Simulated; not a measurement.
Numerical settings for neutral copernicium, [Rn] 5f14 6d10 7s2. Calculated with a radial shooting solver on a logarithmic mesh with Libxc functionals: scalar-relativistic Kohn-Sham, PBEsol, spin-polarised, spherical densities, finite nucleus; Fermi nuclear charge, rms radius 6.07 fm (estimated from 0.836 A^(1/3) + 0.57 fm). The defaults (mesh step 0.008 in ln r, mesh end at 40 bohr or more with all orbitals vanishing there, Anderson mixing 0.5 over 9 steps, residual threshold near 1e-9 with the energy settled to 1e-9 hartree or 1e-11 of itself, here a cap of 63 iterations) give E = -46898.686 hartree and 6d at -8.125 eV in 15 iterations. Run on one thread of a shared host, so times are rough (Arm Neoverse V2): 0.36 s of CPU time, 0.36 s wall, 15 iterations on 2440 mesh points. Changes against that run (0 stands for a change within the tolerance of the run):

| setting | iterations | converged | E (mhartree) | e(6d) (meV) | CPU (s) |
|---|---|---|---|---|---|
| mesh step in ln r 0.2 | 4 | no | diverged | - | 0.01 |
| mesh step in ln r 0.03 | 15 | yes | +0.0497 | 0 | 0.11 |
| mesh step in ln r 0.02 | 15 | yes | +0.00594 | 0 | 0.16 |
| mesh end (bohr) 5 | 15 | yes | +65.8 | +1.34e+03 | 0.33 |
| mesh end (bohr) 3 | 14 | level above zero | +2.27e+03 | +1.61e+04 | 0.29 |
| residual threshold 1e-13 | 23 | yes | 0 | 0 | 0.43 |
| residual threshold 0.01 | 11 | yes | 0 | -0.0873 | 0.3 |
| mixing 2.5 | 16 | yes | 0 | 0 | 0.4 |
| linear mixing, mixing 0.5 | 31 | yes | 0 | 0 | 0.61 |
| linear mixing, mixing 0.8 | 63 | no | +1.19e+04 | -1.28e+05 | 2.6 |
| mixing history 20 | 19 | yes | 0 | 0 | 0.42 |
| iteration cap 3 | 3 | no | -1.24e+03 | -746 | 0.11 |

Settled on a wrong energy, with an occupied level pushed above zero by the early mesh end: mesh end (bohr) 3 (+2.27 hartree). Apart from these: settings that end as converged yet miss the energy by more than 1 mhartree: mesh end (bohr) 5 (+0.0658 hartree). A mesh that ends early acts as a hard wall.
